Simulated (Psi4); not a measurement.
HBe, charge +1, singlet, geometry from GFN2-xTB (such geometries of metal compounds can be far from the true shape) (a state made from the parent by changing its charge).

Here is a job for Psi4.
```
memory 2 GB

molecule mol {
1 1
Be   -0.000000   -0.000000   -0.279547
H     0.000000    0.000000    1.118187
}

set {
  basis sto-3g
  reference rks
}

energy('pbe0')
print_variables()
```

Question: What is the computed nuclear repulsion energy (PBE0/STO-3G (Psi4 1.11))?

Answer: 1.5144 Eh

Question: Estimate the number of basis functions that PBE0/STO-3G returns for this input.

Answer: 6
